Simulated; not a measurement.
Born–Oppenheimer molecular dynamics of BF₃H₂ (6 atoms, charge 0, multiplicity 1). It starts at the highest image of a converged band, a first-order saddle point between two minima.

Computed with an electronic-structure code, RKS revPBE/def2-SVP.

| Property | Result |
| --- | --- |
| ensemble | NVE (velocity Verlet) |
| time step | 0.5 fs |
| steps asked | 200 |
| starting velocities drawn for | 300 K |
| seed | 4935 |

First frame:

```xyz
6
Properties=species:S:1:pos:R:3
B 0.011 -0.170 0.053
H 0.009 0.193 1.358
F 1.164 0.133 -0.556
F -1.163 0.079 -0.543
F 0.050 -1.739 0.562
H 0.035 -0.898 1.357
```

Task: What does the run give?

Result: The run went to its last step.

```
steps done                                               : 200
time covered                                             : 100 fs
mean temperature over the second half                    : 1078 K
spread of the potential energy over the second half      : 3.9 meV per atom
mean potential energy of the second half above the start : -67.1 meV per atom
```

The conserved energy stayed within 0.089 meV per atom of its start (net change -0.038 meV per atom), so the integration is sound. The system heated up, since it started high on the potential surface and ran downhill. A run of 0.1 ps of so small a system gives no equilibrium averages. The orbitals stay closed-shell, which can raise the energy where a bond breaks towards radicals; this wasn't checked here.

Task: What happens to the structure?

Result: The step under study would form B1–F5, H2–H6 and break B1–H2, F5–H6. These pairs go: B1–F5 1.65 → 4.40 Å, H2–H6 1.09 → 5.38 Å, B1–H2 1.35 → 1.19 Å, F5–H6 1.16 → 0.95 Å. In the last frame they stand as before the step (other bonds may differ from the relaxed reactants and products). It ends as BF2H + FH. Pairs count as bonded within 1.25 times the sum of covalent radii (0.12 Å more for H–H). This is one draw of velocities; another would differ in detail.

Task: How do temperature and energy run in time?

Result: 
```tsv
time (fs)	T (K)	potential energy less start (eV)	conserved less start (meV/atom)
0.0	300	0.000	0.00
8.0	492	-0.099	0.02
16.0	1142	-0.436	-0.08
24.0	1313	-0.524	-0.05
32.0	1238	-0.485	-0.01
40.0	1170	-0.449	0.02
48.0	1135	-0.432	0.04
56.0	1113	-0.420	0.04
64.0	1067	-0.397	0.02
72.0	1082	-0.404	-0.02
80.0	1071	-0.399	-0.04
88.0	1068	-0.397	-0.07
96.0	1052	-0.389	-0.09
```

Run time: 3.2 min on 1 thread of Arm Neoverse V2 (shared host), peak memory 0.1 GiB.
